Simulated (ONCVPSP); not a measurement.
## Logarithmic derivatives: rubidium, ONCV

```
Element                 : rubidium
Generator               : ONCVPSP 4.0.1
Type                    : optimised norm-conserving Vanderbilt (ONCV)
Functional              : PBE
Relativity              : fully relativistic
Frozen core             : [Ar] 3d10
Valence charge          : 9
Reference configuration : 4s2 4p6 5s0.5 5p0.5
Partial waves           : 4s+5s: rc 2.85 bohr, ncon 4, nbas 8, qcut 4.9 1/bohr, 2 projectors; 4p+5p: rc 2.40 bohr, ncon 4, nbas 7, qcut 5.3 1/bohr, 2 projectors; d scattering state at 0.23 Ha: rc 3.18 bohr, ncon 4, nbas 8, qcut 3.4 1/bohr, 2 projectors, debl 1.3 Ha; f scattering state at 0.38 Ha: rc 3.05 bohr, ncon 5, nbas 10, qcut 3.2 1/bohr, 2 projectors, debl 0.7 Ha
Local potential         : polynomial inside 2.20 bohr (lpopt 5, dvloc0 0 Ha)
Core correction         : Teter function, fcfact 4, rcfact 1.6
```

Open shells are filled in proportion to 2j + 1.

The phase is arctan(r·R′/R) of the radial function R(r), unwrapped; energies in Ha, scanned from -3 to 5 Ha. A pole is an energy at which the radial function vanishes at the test radius. The pseudo phase is shifted by a multiple of π to meet the all-electron one at the reference energy, and phase errors are pseudo minus all-electron; the curves can meet again beyond the range given. Levels narrower than the energy grid can be missing from the lists of poles.

**Question.** For each channel, where are the poles, and over which energies does the pseudopotential scatter like the atom?

**Answer.**

```json
{"channel": "s", "radius (bohr)": "2.90", "reference energy (Ha)": "-0.10", "poles, all-electron": "-1.15, 1.59", "poles, pseudo": "-1.15, 1.60, 4.58", "unbroken range about the reference energy with phases within 0.05 rad": "below 2.8", "phase error 1 Ha above the reference energy (rad)": "+0.001"}
{"channel": "p3/2", "radius (bohr)": "2.43", "reference energy (Ha)": "-0.04", "poles, all-electron": "-0.26, 3.69", "poles, pseudo": "-0.26, 3.56", "unbroken range about the reference energy with phases within 0.05 rad": "below 4.7", "phase error 1 Ha above the reference energy (rad)": "-0.003"}
{"channel": "p1/2", "radius (bohr)": "2.43", "reference energy (Ha)": "-0.04", "poles, all-electron": "-0.31, 3.60", "poles, pseudo": "-0.31, 3.49", "unbroken range about the reference energy with phases within 0.05 rad": "below 4.7", "phase error 1 Ha above the reference energy (rad)": "-0.003"}
{"channel": "d5/2", "radius (bohr)": "3.23", "reference energy (Ha)": "0.23", "poles, all-electron": "0.40, 2.39", "poles, pseudo": "0.40, 2.36, 4.80", "unbroken range about the reference energy with phases within 0.05 rad": "below 3.0", "phase error 1 Ha above the reference energy (rad)": "-0.004"}
{"channel": "d3/2", "radius (bohr)": "3.23", "reference energy (Ha)": "0.23", "poles, all-electron": "0.39, 2.38", "poles, pseudo": "0.39, 2.36, 4.83", "unbroken range about the reference energy with phases within 0.05 rad": "below 3.1", "phase error 1 Ha above the reference energy (rad)": "-0.003"}
{"channel": "f7/2", "radius (bohr)": "3.09", "reference energy (Ha)": "0.38", "poles, all-electron": "1.38, 3.54", "poles, pseudo": "1.38, 3.50", "unbroken range about the reference energy with phases within 0.05 rad": "below 2.1", "phase error 1 Ha above the reference energy (rad)": "-0.000"}
{"channel": "f5/2", "radius (bohr)": "3.09", "reference energy (Ha)": "0.38", "poles, all-electron": "1.38, 3.54", "poles, pseudo": "1.38, 3.50", "unbroken range about the reference energy with phases within 0.05 rad": "below 2.1", "phase error 1 Ha above the reference energy (rad)": "-0.000"}
```

Phases in the p1/2 channel:

| E (Ha) | all-electron | pseudo |
| --- | --- | --- |
| -2.98 | 1.343 | 1.343 |
| -2.76 | 1.329 | 1.329 |
| -2.54 | 1.312 | 1.312 |
| -2.32 | 1.290 | 1.290 |
| -2.10 | 1.262 | 1.262 |
| -1.88 | 1.223 | 1.223 |
| -1.66 | 1.166 | 1.166 |
| -1.44 | 1.070 | 1.070 |
| -1.22 | 0.872 | 0.872 |
| -1.00 | 0.296 | 0.296 |
| -0.78 | -0.862 | -0.862 |
| -0.56 | -1.363 | -1.363 |
| -0.34 | -1.555 | -1.555 |
| -0.12 | -1.667 | -1.667 |
| 0.10 | -1.758 | -1.758 |
| 0.32 | -1.854 | -1.854 |
| 0.54 | -1.980 | -1.981 |
| 0.76 | -2.187 | -2.188 |
| 0.98 | -2.596 | -2.599 |
| 1.20 | -3.322 | -3.331 |
| 1.42 | -3.930 | -3.938 |
| 1.64 | -4.230 | -4.236 |
| 1.86 | -4.384 | -4.389 |
| 2.08 | -4.477 | -4.481 |
| 2.30 | -4.539 | -4.543 |
| 2.52 | -4.584 | -4.589 |
| 2.74 | -4.619 | -4.624 |
| 2.96 | -4.647 | -4.654 |
| 3.18 | -4.672 | -4.679 |
| 3.40 | -4.694 | -4.703 |
| 3.62 | -4.714 | -4.726 |
| 3.84 | -4.734 | -4.748 |
| 4.06 | -4.754 | -4.773 |
| 4.28 | -4.775 | -4.800 |
| 4.50 | -4.798 | -4.834 |
| 4.72 | -4.825 | -4.880 |
| 4.94 | -4.858 | -4.949 |

The ONCVPSP run behind this took 8.2 s on one thread (processor not recorded).
